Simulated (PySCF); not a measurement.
## How methods differ on the ionisation energy of Po

Po [Xe] 4f14 5d10 6s2 6p4 (3P) → Po⁺ [Xe] 4f14 5d10 6s2 6p3 (4S), as a difference of total energies. Computed with PySCF 2.14 in aug-cc-pwCVTZ-PP with ECP60MDF (8s7p6d4f1g, 96 functions), with scalar relativity through the core potential. Correlated levels: valence: 5s2 5p6 5d10 frozen. The calculations carry no spin-orbit coupling.

Q: Order these methods by the ionisation energy they give, lowest first.
A. CCSD (valence)
B. UHF
C. SCS-MP2 (valence)
D. CCSD(T) (valence)

A: B (7.270 eV), C (7.985 eV), A (8.042 eV), D (8.076 eV).

Spin-orbit coupling is strong in these open shells (close to jj coupling). The scalar numbers leave it out and a first-order estimate fails, so it can dominate the gap to the real levels.

Errors of the correlated levels include the incompleteness of this basis and the frozen core.

For comparison: 8.418 eV (measured; NIST Atomic Spectra Database, ionization energies).
